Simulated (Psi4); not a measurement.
Psi4 was given this input:
```
memory 2 GB

molecule {
0 2
C     0.00737565   -0.54258092   -0.03551608
O    -0.02399647    0.76721111    0.02617374
H     1.05649778   -0.91275134    0.04462160
H    -0.43522191   -0.98812215    0.88627883
H    -0.47355799   -0.98132992   -0.92719387
}

set {
  basis sto-3g
  reference uks
  scf_type pk
  puream true
  d_convergence 1e-8
  dft_radial_points 99
  dft_spherical_points 590
}

energy('blyp')
print_variables()
```

What does this run give for the <S^2>, number of basis functions, dipole moment?


The <S^2> comes out as 0.752, the number of basis functions comes out as 13 and the dipole moment is 1.22 D.

These values belong to the state on which the SCF converged, which isn't shown to be the lowest.
